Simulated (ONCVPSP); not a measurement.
# Pseudopotential generation for Fe (Z = 26): ONCV, PBE, scalar-relativistic.

iron, optimised norm-conserving Vanderbilt (ONCV), made with ONCVPSP 4.0.1 (PBE, scalar-relativistic). Core [Ne], reference 3s2 3p6 3d6 4s1.5 4p0.5. Waves: 3s+4s: rc 1.30 bohr, ncon 4, nbas 7, qcut 10.5 1/bohr, 3 projectors, debl 2.8 Ha; 3p+4p: rc 1.35 bohr, ncon 4, nbas 7, qcut 11.9 1/bohr, 3 projectors, debl 2.5 Ha; 3d: rc 1.00 bohr, ncon 4, nbas 9, qcut 18 1/bohr, 2 projectors, debl 1.4 Ha; f scattering state at 0.28 Ha: rc 1.35 bohr, ncon 4, nbas 8, qcut 8.3 1/bohr, 2 projectors, debl 2.2 Ha. Local part: polynomial inside 0.70 bohr (lpopt 5, dvloc0 0 Ha). Core correction: Teter function, fcfact 4.75, rcfact 1.15.

All-electron outer shells of the reference configuration (PBE, scalar-relativistic, ld1.x):

```tsv
shell	level (eV)	outermost node (bohr)	outermost maximum (bohr)
2s	-820.59	0.08	0.22
2p	-699.32	–	0.18
3s	-94.93	0.33	0.70
3p	-60.96	0.30	0.72
3d	-8.39	–	0.71
4s	-5.86	1.00	2.38
4p	-1.75	1.10	3.25
```

Problem. Estimate the cutoffs (Ha) at which the residual kinetic energy of the hardest occupied pseudo-wave falls to 1 and 0.1 mHa per electron.

Solution. 104 Ha and 121 Ha.

Problem. What does a ghost test show?

Solution. No bound ghost flagged; GHOST(+) flags only above 600 eV.

Problem. Which valence shell sets the plane-wave cutoff?

Solution. 3d: 104 Ha for 1 mHa per electron, against 36 Ha for 3p.

Its largest configuration-test error is -0.5 meV (3s2 3p6 3d6 4s0 4p0). 1 of 4 tests not solved or not reliable.

Time and hardware: the ONCVPSP run behind this took 5.4 s on one thread (processor not recorded).
